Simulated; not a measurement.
Born–Oppenheimer molecular dynamics of C$_{2}$H$_{6}$AlFO (11 atoms, charge 0, multiplicity 1). It starts from a rough guess of a transition structure, not a stationary point.

Theory: UKS B3LYP-D4/6-31G.

```yaml
ensemble: NVE (velocity Verlet)
time_step: 0.5 fs
steps_asked: 150
starting_velocities_drawn_for: 1000 K
seed: 836808
```

Frames 2.5 fs apart, positions in Å, forces in eV/Å.

Velocities at 30.0 fs (Å/ps):

```
Al -8.94 -3.28 -6.27
F 15.48 -11.38 9.75
O 20.82 -0.93 8.29
C -17.51 12.27 -9.64
H 25.90 103.56 -52.23
C -9.63 1.05 6.57
H -31.22 -15.42 -23.06
H -17.10 9.28 10.18
H 24.31 26.65 5.58
H -31.70 -0.41 -21.62
H -29.75 34.54 -29.87
```

```xyz
11
Properties=species:S:1:pos:R:3:forces:R:3 time_fs=30.0 energy_less_start_eV=-1.470 T=2269
Al -0.109 -0.447 0.066 -4.59 1.36 -0.42
F 1.350 -0.700 0.604 4.78 -1.60 2.07
O 0.076 0.936 -0.972 1.50 2.45 -0.96
C 1.205 2.044 -1.287 -5.33 -2.22 -3.83
H 1.872 2.146 -0.601 4.07 -0.02 5.55
C -1.889 -1.091 0.910 0.23 -2.09 -3.07
H 0.740 3.028 -1.386 -0.56 -0.43 -0.45
H 1.802 1.757 -2.156 -0.77 -0.18 -0.51
H -2.494 -0.454 0.262 -0.77 0.11 0.15
H -2.209 -0.997 1.916 0.42 0.68 1.31
H -2.228 -2.194 0.646 1.02 1.95 0.17
11
Properties=species:S:1:pos:R:3:forces:R:3 time_fs=32.5 energy_less_start_eV=-1.973 T=2691
Al -0.135 -0.454 0.051 -1.11 0.87 0.96
F 1.394 -0.730 0.631 1.57 -1.08 0.87
O 0.131 0.939 -0.953 1.22 2.32 -0.67
C 1.152 2.069 -1.316 0.46 -1.46 1.91
H 2.011 2.397 -0.612 -1.57 -1.34 0.26
C -1.913 -1.093 0.918 0.54 0.45 -2.94
H 0.637 2.988 -1.460 -1.08 0.45 -0.54
H 1.741 1.771 -2.156 -0.27 -0.47 -1.16
H -2.458 -0.382 0.280 -0.78 0.13 0.22
H -2.277 -0.979 1.911 0.62 0.45 1.19
H -2.275 -2.065 0.576 0.39 -0.31 -0.11
11
Properties=species:S:1:pos:R:3:forces:R:3 time_fs=35.0 energy_less_start_eV=-1.484 T=2277
Al -0.164 -0.459 0.037 1.46 0.81 1.65
F 1.444 -0.764 0.661 -0.74 -0.64 -0.02
O 0.191 0.949 -0.937 0.53 1.52 -0.13
C 1.099 2.087 -1.338 1.43 -0.04 1.56
H 2.087 2.575 -0.580 -3.12 -1.98 -1.32
C -1.933 -1.091 0.912 0.44 3.76 -0.57
H 0.478 2.965 -1.563 0.00 -0.35 0.05
H 1.661 1.761 -2.216 -0.23 -0.02 -0.13
H -2.467 -0.305 0.312 -0.43 -0.21 0.51
H -2.305 -0.935 1.967 1.29 -0.26 -0.93
H -2.302 -1.957 0.496 -0.65 -2.58 -0.67
11
Properties=species:S:1:pos:R:3:forces:R:3 time_fs=37.5 energy_less_start_eV=-1.574 T=2353
Al -0.189 -0.462 0.027 3.09 1.12 1.73
F 1.492 -0.801 0.691 -2.10 -0.35 -0.56
O 0.252 0.966 -0.920 -0.47 0.05 0.75
C 1.052 2.104 -1.354 0.89 0.76 -0.23
H 1.984 2.638 -0.622 -2.90 -1.95 -1.47
C -1.952 -1.074 0.901 -0.59 1.71 -1.72
H 0.318 2.923 -1.662 1.04 -0.78 0.60
H 1.568 1.749 -2.286 -0.14 0.52 0.72
H -2.502 -0.240 0.372 -0.24 -0.45 0.37
H -2.261 -0.906 1.979 1.12 -0.73 -1.07
H -2.356 -1.973 0.390 0.28 0.11 0.88
11
Properties=species:S:1:pos:R:3:forces:R:3 time_fs=40.0 energy_less_start_eV=-1.850 T=2582
Al -0.208 -0.463 0.021 4.00 1.55 1.42
F 1.533 -0.838 0.719 -2.82 -0.17 -0.84
O 0.311 0.982 -0.901 -1.57 -1.81 1.68
C 1.009 2.124 -1.370 -2.19 -0.84 -3.16
H 1.720 2.591 -0.742 0.71 0.21 1.14
C -1.973 -1.047 0.882 -0.42 0.08 -3.50
H 0.214 2.841 -1.729 0.85 -0.05 0.60
H 1.470 1.766 -2.318 0.45 0.56 0.45
H -2.553 -0.200 0.453 -0.31 -0.29 -0.05
H -2.151 -0.919 1.936 0.55 -0.76 0.64
H -2.396 -1.992 0.331 0.77 1.50 1.63
11
Properties=species:S:1:pos:R:3:forces:R:3 time_fs=42.5 energy_less_start_eV=-1.516 T=2302
Al -0.218 -0.460 0.018 4.40 1.82 1.02
F 1.565 -0.876 0.745 -3.22 -0.03 -0.98
O 0.365 0.992 -0.876 -2.32 -3.26 2.01
C 0.953 2.139 -1.404 -4.49 -3.37 -4.96
H 1.520 2.577 -0.769 4.28 3.12 4.26
C -1.996 -1.019 0.847 0.46 0.66 -2.03
H 0.155 2.758 -1.762 -0.60 1.20 0.06
H 1.399 1.815 -2.327 1.29 0.17 -0.48
H -2.622 -0.176 0.533 -0.35 -0.02 -0.16
H -2.006 -0.976 1.921 0.34 -0.60 0.56
H -2.395 -1.933 0.362 0.20 0.30 0.72
11
Properties=species:S:1:pos:R:3:forces:R:3 time_fs=45.0 energy_less_start_eV=-1.685 T=2447
Al -0.219 -0.453 0.017 4.31 1.66 0.81
F 1.588 -0.914 0.767 -3.45 0.10 -1.06
O 0.410 0.990 -0.844 -2.19 -3.09 1.29
C 0.879 2.140 -1.458 1.28 0.81 2.27
H 1.520 2.704 -0.608 -1.00 -0.79 -2.39
C -2.016 -0.987 0.802 2.02 2.72 1.74
H 0.066 2.740 -1.790 -0.90 1.11 -0.04
H 1.401 1.876 -2.359 1.13 0.02 -0.33
H -2.710 -0.156 0.605 0.06 -0.19 0.07
H -1.843 -1.067 1.930 -0.25 0.05 -1.41
H -2.387 -1.868 0.431 -1.00 -2.40 -0.95
11
Properties=species:S:1:pos:R:3:forces:R:3 time_fs=47.5 energy_less_start_eV=-1.253 T=2077
Al -0.210 -0.442 0.018 3.89 1.14 0.81
F 1.599 -0.952 0.786 -3.56 0.21 -1.11
O 0.447 0.977 -0.806 -1.59 -1.49 -0.10
C 0.810 2.144 -1.503 1.66 1.84 2.43
H 1.483 2.801 -0.559 -1.68 -1.35 -3.23
C -2.027 -0.944 0.764 1.46 -0.40 1.58
H -0.067 2.780 -1.817 0.70 -0.54 0.34
H 1.463 1.939 -2.404 -0.47 0.17 1.06
H -2.794 -0.148 0.680 0.54 -0.38 0.16
H -1.694 -1.155 1.865 -0.90 0.74 -1.46
H -2.425 -1.913 0.456 -0.05 0.06 -0.46
11
Properties=species:S:1:pos:R:3:forces:R:3 time_fs=50.0 energy_less_start_eV=-1.301 T=2117
Al -0.192 -0.429 0.021 3.31 0.50 0.85
F 1.599 -0.989 0.802 -3.59 0.30 -1.12
O 0.478 0.958 -0.770 -1.07 0.16 -1.28
C 0.749 2.156 -1.536 1.69 1.72 2.42
H 1.350 2.820 -0.698 -1.29 -1.09 -2.25
C -2.031 -0.902 0.734 0.68 -2.85 0.09
H -0.165 2.793 -1.827 1.08 -1.29 0.15
H 1.500 2.010 -2.394 -1.39 -0.13 1.04
H -2.848 -0.160 0.765 0.69 -0.18 0.07
H -1.597 -1.201 1.721 -0.87 0.76 0.24
H -2.467 -1.960 0.451 0.76 2.10 -0.23
11
Properties=species:S:1:pos:R:3:forces:R:3 time_fs=52.5 energy_less_start_eV=-1.121 T=1960
Al -0.167 -0.415 0.026 2.64 -0.20 1.07
F 1.588 -1.025 0.814 -3.54 0.37 -1.11
O 0.505 0.940 -0.738 -0.47 1.89 -2.10
C 0.695 2.176 -1.558 -1.34 -3.28 -0.69
H 1.156 2.793 -0.945 2.33 3.23 3.62
C -2.032 -0.874 0.704 0.58 -2.27 -1.05
H -0.206 2.735 -1.831 -0.34 -0.86 -0.57
H 1.462 2.071 -2.329 -0.70 -0.79 -0.64
H -2.861 -0.180 0.853 0.55 0.32 -0.08
H -1.548 -1.206 1.593 -0.22 0.19 2.15
H -2.470 -1.895 0.429 0.48 1.39 -0.60
11
Properties=species:S:1:pos:R:3:forces:R:3 time_fs=55.0 energy_less_start_eV=-1.252 T=2070
Al -0.135 -0.401 0.033 1.92 -0.97 1.56
F 1.565 -1.060 0.822 -3.41 0.45 -1.11
O 0.530 0.928 -0.713 0.06 3.50 -2.76
C 0.636 2.181 -1.581 0.12 -2.62 2.52
H 1.073 2.930 -1.018 0.94 1.52 2.28
C -2.028 -0.856 0.670 2.41 0.42 0.97
H -0.270 2.626 -1.868 -1.74 -0.27 -0.98
H 1.387 2.087 -2.302 0.58 -1.11 -1.92
H -2.842 -0.183 0.937 0.47 0.63 -0.31
H -1.517 -1.196 1.578 -0.58 0.08 1.17
H -2.449 -1.760 0.369 -0.77 -1.65 -1.42
11
Properties=species:S:1:pos:R:3:forces:R:3 time_fs=57.5 energy_less_start_eV=-1.433 T=2230
Al -0.100 -0.389 0.044 1.34 -1.48 1.98
F 1.532 -1.093 0.828 -3.17 0.53 -1.09
O 0.555 0.930 -0.699 0.20 4.20 -3.06
C 0.577 2.173 -1.593 1.56 1.07 3.26
H 1.053 3.159 -0.950 -1.46 -2.83 -1.31
C -2.013 -0.837 0.641 2.57 0.05 2.42
H -0.416 2.495 -1.955 0.34 -0.54 0.11
H 1.332 2.042 -2.372 -0.40 -0.42 -0.16
H -2.793 -0.151 1.001 0.50 0.48 -0.75
H -1.522 -1.181 1.630 -1.10 -0.10 -0.64
H -2.466 -1.702 0.231 -0.40 -0.97 -0.75
```

Of the whole run (75 fs, mean temperature of the second half 2496 K): The conserved energy stayed within 1.3 meV per atom of its start (net change -0.9 meV per atom), so the integration is sound. The system heated up, since it started high on the potential surface and ran downhill. A run of 0.075 ps of so small a system gives no equilibrium averages. The orbitals stay closed-shell, which can raise the energy where a bond breaks towards radicals; this wasn't checked here. Limits of this set-up: no polarisation functions.

Run time: 9.6 min on 1 CPU thread of a shared host.
